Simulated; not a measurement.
Question: Isoelectronic series with 32 electrons, each ion in its NIST ground configuration. Method: scalar-relativistic Kohn-Sham, LDA (Slater exchange, Perdew-Wang correlation), spin-polarised, spherical densities, finite nucleus; open shells are filled with parallel spins first (spin-orbit coupling, left out, can overturn this in heavy ions); Fermi nuclear charge, rms radius of each element as measured or else 0.836 A^(1/3) + 0.57 fm; computed with a radial shooting solver on a logarithmic mesh with Libxc functionals. Total energies (hartree) and mean radii <r> (bohr) (* marks an orbital that is empty in some or all of the ions):

ion,configuration,E (hartree),4d down*,4d up*,4p down*,4p up,4s down,4s up,3d down
Tc11+,[Ar] 3d10 4s2 4p2,-4242.74718,1.111,1.106,1.009,1.008,0.9565,0.9566,0.3934
Cd16+,[Ar] 3d10 4s2 4p2,-5492.12750,0.8546,0.8527,0.8112,0.8106,0.7808,0.7809,0.3284
I21+,[Ar] 3d10 4s2 4p2,-6918.12027,0.6991,0.6985,0.6803,0.6801,0.6604,0.6605,0.2823
Ce26+,[Ar] 3d10 4s2 4p2,-8526.0528,0.5933,0.5931,0.5865,0.5863,0.5718,0.5719,0.2476
Eu31+,[Ar] 3d10 4s2 4p2,-10322.2436,0.5160,0.5160,0.5154,0.5153,0.5035,0.5036,0.2206
Er36+,[Ar] 3d10 4s2 4p2,-12314.2341,0.4568,0.4569,0.4595,0.4594,0.4490,0.4491,0.1989
Ta41+,[Ar] 3d10 4s2 4p2,-14510.9080,0.4099,0.4100,0.4142,0.4142,0.4043,0.4044,0.1810
Bi51+,[Ar] 3d10 4s2 4p2,-19562.4532,0.3399,0.3401,0.3452,0.3452,0.3348,0.3349,0.1532
Ra56+,[Ar] 3d10 4s2 4p2,-22444.6154,0.3131,0.3132,0.3182,0.3182,0.3070,0.3072,0.1422
Np61+,[Ar] 3d10 4s2 4p2,-25588.3515,0.2901,0.2902,0.2948,0.2949,0.2827,0.2828,0.1326
Cf66+,[Ar] 3d10 4s2 4p2,-29015.2813,0.2702,0.2703,0.2743,0.2744,0.2610,0.2611,0.1242
Lr71+,[Ar] 3d10 4s2 4p2,-32753.3013,0.2527,0.2528,0.2562,0.2563,0.2415,0.2416,0.1167
Hs76+,[Ar] 3d10 4s2 4p2,-36838.8169,0.2372,0.2373,0.2401,0.2401,0.2237,0.2238,0.1100

Estimate the row of Pt46+ ([Ar] 3d10 4s2 4p2).

Answer: E (hartree) -16922.8078; 4d down* 0.3717; 4d up* 0.3718; 4p down* 0.3768; 4p up 0.3768; 4s down 0.3668; 4s up 0.3669; 3d down 0.1660.

Time and hardware: 14 timed runs behind this took 0.13 to 0.16 s of wall time each (median 0.15 s), on one thread (processor not recorded).
